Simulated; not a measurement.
**Molecular dynamics of Sr27HC**

Input file:

```yaml
crystal:
  lattice:
    - [12.897628, 0.0, 0.0]
    - [6.448814, 11.169673, 0.0]
    - [0.0, 0.0, 21.020579]
  atoms:
    - { symbol: Sr, position: [0.1111111, 0.1111111, 0.0475724] }
    - { symbol: Sr, position: [0.4444444, 0.1111111, 0.0475724] }
    - { symbol: Sr, position: [0.7777778, 0.1111111, 0.0475724] }
    - { symbol: Sr, position: [0.1111111, 0.4444444, 0.0475724] }
    - { symbol: Sr, position: [0.4444444, 0.4444444, 0.0475724] }
    - { symbol: Sr, position: [0.7777778, 0.4444444, 0.0475724] }
    - { symbol: Sr, position: [0.1111111, 0.7777778, 0.0475724] }
    - { symbol: Sr, position: [0.4444444, 0.7777778, 0.0475724] }
    - { symbol: Sr, position: [0.7777778, 0.7777778, 0.0475724] }
    - { symbol: Sr, position: [-0.1111111, 0.2222222, 0.2145654] }
    - { symbol: Sr, position: [0.2222222, 0.2222222, 0.2145654] }
    - { symbol: Sr, position: [0.5555556, 0.2222222, 0.2145654] }
    - { symbol: Sr, position: [-0.1111111, 0.5555556, 0.2145654] }
    - { symbol: Sr, position: [0.2222222, 0.5555556, 0.2145654] }
    - { symbol: Sr, position: [0.5555556, 0.5555556, 0.2145654] }
    - { symbol: Sr, position: [-0.1111111, 0.8888889, 0.2145654] }
    - { symbol: Sr, position: [0.2222222, 0.8888889, 0.2145654] }
    - { symbol: Sr, position: [0.5555556, 0.8888889, 0.2145654] }
    - { symbol: Sr, position: [0.0, 0.0, 0.3815584] }
    - { symbol: Sr, position: [0.3333333, 0.0, 0.3815584] }
    - { symbol: Sr, position: [0.6666667, 0.0, 0.3815584] }
    - { symbol: Sr, position: [0.0, 0.3333333, 0.3815584] }
    - { symbol: Sr, position: [0.3333333, 0.3333333, 0.3815584] }
    - { symbol: Sr, position: [0.6666667, 0.3333333, 0.3815584] }
    - { symbol: Sr, position: [0.0, 0.6666667, 0.3815584] }
    - { symbol: Sr, position: [0.3333333, 0.6666667, 0.3815584] }
    - { symbol: Sr, position: [0.6666667, 0.6666667, 0.3815584] }
    - { symbol: C, position: [0.1619866, 0.8369491, 0.5686131] }
    - { symbol: H, position: [0.1587457, 0.8412437, 0.6209428] }
basis:
  ecutwfc: 420.0
kpoints:
  mp_grid: { grid: [1, 1, 1] }
hamiltonian:
  xc: lda
scf:
  occupations: { method: fermi_dirac, width: 0.15 }
  lower_state_search: "off"
md:
  timestep: 0.5
  n_steps: 500
  ensemble: nve
  initial_velocities: zero
  seed: 948222
  initial_site_velocities:
    - { site: 27, velocity: [0.007826, 0.0, -0.009326] }
    - { site: 28, velocity: [0.007826, 0.0, -0.009326] }
  constraints: [{ sites: [0, 1, 2, 3, 4, 5, 6, 7, 8] }]
```

Launched with:

```bash
$ dft run input.yaml --threads 4 --pin off --max-ram 10240MiB --backend cpu --events-out ev --progress --plain --runs-dir out
```

It starts from an unrelaxed structure (largest force component 1.54 eV/Å).

Output, in part (step lines):

```
md step     0: t =     0.00 fs  T =    38.7 K  F+E_penalty+E_count = -93240.90588865 eV  E_kin = 0.099999 eV  conserved = -93240.80588985 eV  (18 SCF iters)
md step     1: t =     0.50 fs  T =    40.3 K  F+E_penalty+E_count = -93240.91016045 eV  E_kin = 0.104249 eV  conserved = -93240.80591137 eV  (7 SCF iters)
md step     2: t =     1.00 fs  T =    42.7 K  F+E_penalty+E_count = -93240.91632218 eV  E_kin = 0.110355 eV  conserved = -93240.80596741 eV  (8 SCF iters)
md step     3: t =     1.50 fs  T =    45.4 K  F+E_penalty+E_count = -93240.92349521 eV  E_kin = 0.117457 eV  conserved = -93240.80603774 eV  (8 SCF iters)
md step     4: t =     2.00 fs  T =    48.1 K  F+E_penalty+E_count = -93240.93056813 eV  E_kin = 0.124469 eV  conserved = -93240.80609875 eV  (7 SCF iters)
md step     5: t =     2.50 fs  T =    50.5 K  F+E_penalty+E_count = -93240.93655748 eV  E_kin = 0.130424 eV  conserved = -93240.80613343 eV  (3 SCF iters)
md step     6: t =     3.00 fs  T =    52.1 K  F+E_penalty+E_count = -93240.94088227 eV  E_kin = 0.134747 eV  conserved = -93240.80613540 eV  (3 SCF iters)
md step     7: t =     3.50 fs  T =    53.1 K  F+E_penalty+E_count = -93240.94347854 eV  E_kin = 0.137371 eV  conserved = -93240.80610777 eV  (3 SCF iters)
[... lines left out ...]
md step   500: t =   250.00 fs  T =  1388.9 K  F+E_penalty+E_count = -93244.39660401 eV  E_kin = 3.590642 eV  conserved = -93240.80596238 eV  (8 SCF iters)
```

The steps, from the saved trajectory:

```tsv
time (fs)	T (K)	potential energy less start (eV)	conserved less start (meV/atom)
0	39	0.000	0.00
8	67	-0.075	-0.01
16	108	-0.179	-0.01
24	165	-0.326	0.00
32	263	-0.580	0.00
40	416	-0.974	-0.01
48	655	-1.593	0.00
56	1033	-2.571	0.00
64	1474	-3.711	-0.02
72	1580	-3.986	-0.01
80	1553	-3.916	-0.01
88	1651	-4.169	0.00
96	2005	-5.084	-0.02
104	2119	-5.379	-0.02
112	1613	-4.069	0.00
120	1155	-2.886	-0.05
128	1689	-4.270	-0.11
136	1697	-4.291	-0.13
144	1728	-4.367	0.01
152	1546	-3.900	-0.09
160	1023	-2.546	-0.06
168	1620	-4.089	-0.07
176	1337	-3.357	-0.01
184	759	-1.862	0.02
192	1139	-2.845	-0.02
200	1257	-3.150	-0.05
208	1007	-2.506	-0.04
216	833	-2.054	0.00
224	837	-2.064	-0.01
232	838	-2.067	-0.01
240	911	-2.255	0.00
248	1250	-3.131	0.01
```

All steps were run. The conserved energy stayed within 0.26 meV per atom of its start (net change -0.0025 meV per atom), so the integration is sound. A run of 0.25 ps of so small a system gives no equilibrium averages. Limits of this set-up: coarse k mesh, slab without dipole correction, odd electron count without spin, a typed lattice constant that wasn't relaxed here.

Mean squared displacements from the first frame to the last: Sr 0.08 Å², C 58.34 Å², H 92.68 Å².

Last frame:

```xyz
29
Lattice="12.8976 0.0000 0.0000 6.4488 11.1697 0.0000 0.0000 0.0000 21.0206" Properties=species:S:1:pos:R:3
Sr 2.150 1.241 1.000
Sr 6.449 1.241 1.000
Sr 10.748 1.241 1.000
Sr 4.299 4.964 1.000
Sr 8.598 4.964 1.000
Sr 12.898 4.964 1.000
Sr 6.449 8.688 1.000
Sr 10.748 8.688 1.000
Sr 15.047 8.688 1.000
Sr -0.009 2.440 4.450
Sr 4.366 2.893 4.310
Sr 8.601 2.481 4.367
Sr 2.143 6.228 4.438
Sr 6.453 6.196 4.448
Sr 10.732 6.158 4.425
Sr 4.272 9.934 4.460
Sr 8.351 9.693 3.621
Sr 12.935 9.751 4.393
Sr -0.229 0.088 8.144
Sr 4.482 0.013 8.265
Sr 8.557 0.004 7.653
Sr 2.185 3.703 7.684
Sr 6.373 3.612 7.635
Sr 10.768 3.682 7.637
Sr 4.311 7.443 7.773
Sr 8.628 7.168 7.914
Sr 12.977 7.411 7.728
C 10.891 13.401 6.445
H 15.408 6.555 8.401
```

Run time: 33 min on 4 threads of Intel(R) Xeon(R) Platinum 8488C (Sapphire Rapids), with other jobs on the host, peak memory 2.4 GiB.
